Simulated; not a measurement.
# Ligand exchange: C3H7ClMg + C3H9AlO → C3H8MgO + C3H8AlCl

Species: C3H7ClMg `C[CH](C)[Mg][Cl]`, singlet; C3H9AlO `C[CH](C)[AlH][OH]`, singlet; C3H8MgO `C[CH](C)[Mg][OH]`, singlet; C3H8AlCl `C[CH](C)[AlH][Cl]`, singlet. The partners trade Cl for OH: Mg–Cl and Al–OH bonds give way to Mg–OH and Al–Cl.

Shapes, held fixed at every level: PBE0-D4/def2-TZVP. Flexible molecules stand in one conformer, not always the lowest. Programs: an electronic-structure code. Electronic energies: no zero-point or thermal term.

```
                level                    kind  ΔE (kJ/mol)  less CCSD(T)/def2-TZVPP core time (sum over the molecules)
        HF/def2-TZVPP            Hartree–Fock        +64.6                     +9.5                                  –
 r2SCAN-D4/def2-TZVPP                meta-GGA        +55.7                     +0.6                               72 s
  B3LYP-D4/def2-TZVPP           global hybrid        +55.3                     +0.2                               76 s
  BHLYP-D4/def2-TZVPP           global hybrid        +57.6                     +2.5                               49 s
   PBE0-D4/def2-TZVPP           global hybrid        +55.0                     -0.1                               46 s
r2SCAN0-D4/def2-TZVPP           global hybrid        +56.8                     +1.7                               78 s
   wB97M-V/def2-TZVPP  range-separated hybrid        +54.4                     -0.7                            2.9 min
   CCSD(T)/def2-TZVPP   coupled cluster or CI        +55.1                      0.0                             57 min
```

The highest level, CCSD(T)/def2-TZVPP, gives ΔE = +55.1 kJ/mol; the levels span +54.4 to +64.6. The column of differences is taken from that level and isn't an error. No measured value is set beside it here. Correlated rows may include outer-core shells of Mg, which these sets cover unevenly. Core time is wall time times threads, on shared x86 and Arm servers, and rough.

Time and hardware: 31 timed runs behind this (inputs of 12 to 14 atoms) took 2.5 s to 4 min of wall time each (median 4.6 s), on 4 threads of AMD EPYC 7B13 or Arm Neoverse V2 (where recorded). Of these: PBE0-D4/def2-TZVPP single point (4 runs), 2.5 to 3.4 s each; r2SCAN-D4/def2-TZVPP single point (4 runs), 4.2 to 5.5 s each; wB97M-V/def2-TZVPP single point (4 runs), 10 to 13 s each; CCSD(T)/def2-TZVPP single point (4 runs), 3.2 to 4 min each. This isn't a like-for-like benchmark. Some hosts were shared, so the times are rough. The program was a development build.
